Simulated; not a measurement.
A set of 12 reactions (ligand exchange), with CCSD(T)/CBS values in kJ/mol:

```tsv
reaction	ΔE
`[SiH3]O[SiH](S)Cl` + `NBO` → `OBN[SiH3]` + `O[SiH](S)Cl`	56.4
`C[O][AlH][BH]S` + NH₃ → `NBS` + `C[O][AlH2]`	-128.5
`BC=C` + `C[Si](N)(O)F` → `BN[Si](C)(O)F` + `C=C`	-112.1
`BS[CH2][GeH3]` + `BS` → `BSB` + `S[CH2][GeH3]`	40.6
`C=[N][SbH2]` + `CNC` → `C[N](C)[SbH2]` + `C=N`	7.2
`C[SiH2]O` + `[NH2][GeH2][OH]` → `O[SiH2][NH][GeH2][OH]` + CH₄	-92.0
`[F][Zn][CH2]BCl` + H₂Te → `ClB[TeH]` + `[CH3][Zn][F]`	-24.8
`BN=CSC` + `N=C([SiH3])S` → `BSC(=N)[SiH3]` + `CSC=N`	17.5
`B/C=C(\F)C=C` + `C=C[NH][GeH3]` → `B[N]([GeH3])C=C` + `C=CC(=C)F`	-115.3
`SC[NH][GeH3]` + `O[SiH](O)O` → `O[SiH](O)[O][GeH3]` + `NCS`	-24.0
`N[SiH](O)Cl` + HBr → `N[SiH](O)Br` + HCl	4.3
`OBC(F)Cl` + `C=C(N)S` → `C=C(N)SBO` + `FCCl`	-86.0
```

Gas-phase electronic energies from the program, PBE0-D4/def2-TZVP geometries. CCSD(T)/CBS is the MP2 limit (def2-TZVPP, def2-QZVPP) plus CCSD(T) − MP2 in def2-TZVPP, frozen cores. This one scheme is used for every species. Functionals use def2-TZVPP. B3LYP here is the variant with VWN-RPA as its local correlation; programs differ in this. def2 core potentials past Kr. For Br, Ge, Sb, Te outer-core shells are correlated without core-valence functions, which leaves a few kJ/mol of doubt a bond. Scalar relativity is left out up to krypton. Each species was taken in one conformer, which may not be the lowest.

(1) Give the mean, mean absolute and largest difference (level minus CCSD(T)/CBS, kJ/mol) for: PBE-D4, r2SCAN-D4, PBE0-D4, ωB97X-V, ωB97M-V, PBE, r2SCAN, B3LYP, HF/def2-TZVPP, MP2/def2-TZVPP, SCS-MP2/def2-TZVPP, CCSD(T)/def2-TZVPP, MP2/def2-QZVPP, HF/CBS(def2). (Best estimate.)

The largest T1 diagnostic in the set is 0.016, for `[CH3][Zn][F]` (customary mark 0.02).

CCSD(T)/CBS is a level of theory with its own doubt, and the functionals carry their triple-zeta basis error, so these figures describe this set and don't rank the functionals.

Results:

(1) The program gave:
```csv
level,mean,mean absolute,largest
PBE-D4,4.4,6.4,14.5
r2SCAN-D4,3.5,4.4,14.1
PBE0-D4,3.2,4.1,12.3
ωB97X-V,1.9,3.7,9.5
ωB97M-V,1.7,4.0,-9.1
PBE,5.4,7.3,16.8
r2SCAN,3.6,4.8,14.9
B3LYP,4.9,7.5,18.1
HF/def2-TZVPP,2.8,11.8,-21.8
MP2/def2-TZVPP,-1.2,2.2,-8.9
SCS-MP2/def2-TZVPP,-0.5,2.7,-9.8
CCSD(T)/def2-TZVPP,0.3,1.5,5.0
MP2/def2-QZVPP,-1.3,2.3,-8.3
HF/CBS(def2),2.8,12.4,-22.2
```

Wall times of runs on species here (2 to 13 atoms): PBE-D4/def2-TZVPP single point (48 runs), 0.25 to 9.5 s each on 2 to 4 threads, plus one NVIDIA H100 GPU for 3 of the runs; B97M-V/def2-TZVPP single point (35 runs), 0.7 to 19 s each on 2 to 4 threads; MP2/def2-QZVPP single point (35 runs), 3.4 to 39 s each on 2 to 4 threads, plus one NVIDIA H100 GPU for 4 of the runs; PBE0-D4/def2-TZVP vibrational analysis (35 runs), 1.5 s to 2.8 min each on 2 to 4 threads. They ran on various AMD EPYC, Arm Neoverse and Intel Xeon processors (where recorded). Some hosts and some GPUs were shared with other jobs. The program was a development build.
